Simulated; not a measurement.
Results of a calculation; reference values are marked as such.
Species: Rg I. Configuration: [Rn] 5f14 6d9 7s1 7p1 (a chosen configuration; the ground configuration is not known).

Code: a radial shooting solver on a logarithmic mesh with Libxc functionals. Model: Dirac Kohn-Sham, PW91, spin-unpolarised, spherical densities, finite nucleus; open shells are shared between the two j in proportion to 2j + 1; Fermi nuclear charge, rms radius 6.05 fm (estimated from 0.836 A^(1/3) + 0.57 fm).

Energy parts (eV):
part                       energy
total                 -1257174.12
kinetic                1775868.27
electron-nucleus      -3464083.49
Hartree                 449907.29
exchange-correlation    -18866.20

Orbitals (lengths in bohr, moments of r in powers of bohr; r(90%) holds 90 % of the orbital's charge):
| orbital | occ. | eigenvalue (eV) | <r^2> | r(90%) |
|---|---|---|---|---|
| 1s1/2 | 2 | -186727.5 | 0.0001456 | 0.0190 |
| 2s1/2 | 2 | -37761.64 | 0.002070 | 0.0662 |
| 2p1/2 | 2 | -36802.79 | 0.001336 | 0.0559 |
| 2p3/2 | 4 | -26501.82 | 0.002484 | 0.0735 |
| 3s1/2 | 2 | -10084.32 | 0.01367 | 0.162 |
| 3p1/2 | 2 | -9609.158 | 0.01193 | 0.154 |
| 3p3/2 | 4 | -7125.019 | 0.01790 | 0.186 |
| 3d3/2 | 4 | -6372.144 | 0.01311 | 0.165 |
| 3d5/2 | 6 | -5942.598 | 0.01463 | 0.173 |
| 4s1/2 | 2 | -2859.667 | 0.06154 | 0.334 |
| 4p1/2 | 2 | -2626.554 | 0.05968 | 0.332 |
| 4p3/2 | 4 | -1921.897 | 0.08383 | 0.391 |
| 4d3/2 | 4 | -1557.031 | 0.07971 | 0.388 |
| 4d5/2 | 6 | -1442.066 | 0.08661 | 0.404 |
| 4f5/2 | 6 | -962.9024 | 0.07446 | 0.387 |
| 4f7/2 | 8 | -929.2256 | 0.07749 | 0.394 |
| 5s1/2 | 2 | -731.1516 | 0.2392 | 0.651 |
| 5p1/2 | 2 | -627.3655 | 0.2483 | 0.667 |
| 5p3/2 | 4 | -427.4475 | 0.3460 | 0.786 |
| 5d3/2 | 4 | -275.7484 | 0.3929 | 0.849 |
| 5d5/2 | 6 | -247.2872 | 0.4280 | 0.886 |
| 6s1/2 | 2 | -128.8417 | 1.014 | 1.34 |
| 6p1/2 | 2 | -92.1510 | 1.168 | 1.45 |
| 5f5/2 | 6 | -69.5987 | 0.6093 | 1.09 |
| 5f7/2 | 8 | -63.7700 | 0.6401 | 1.12 |
| 6p3/2 | 4 | -52.0120 | 1.785 | 1.81 |
| 6d3/2 | 3.6 | -11.4891 | 3.393 | 2.59 |
| 7s1/2 | 1 | -10.7873 | 6.943 | 3.62 |
| 6d5/2 | 5.4 | -8.5760 | 4.047 | 2.85 |
| 7p1/2 | 0.333333 | -4.1167 | 12.08 | 4.92 |
| 7p3/2 | 0.666667 | -1.6580 | 27.45 | 7.60 |

The highest occupied level is 7p3/2 at -1.658 eV. Summed over all electrons, <r^2> = 92.88 bohr^2, which gives a Langevin (diamagnetic) susceptibility term of -73.6 x 10^-6 cm^3/mol. The electron density at the nucleus is 3.199e+07 e/bohr^3. The density falls to 0.001 e/bohr^3 at r = 4.65 bohr.

The run behind this took 0.26 s of wall time on one thread (processor not recorded).
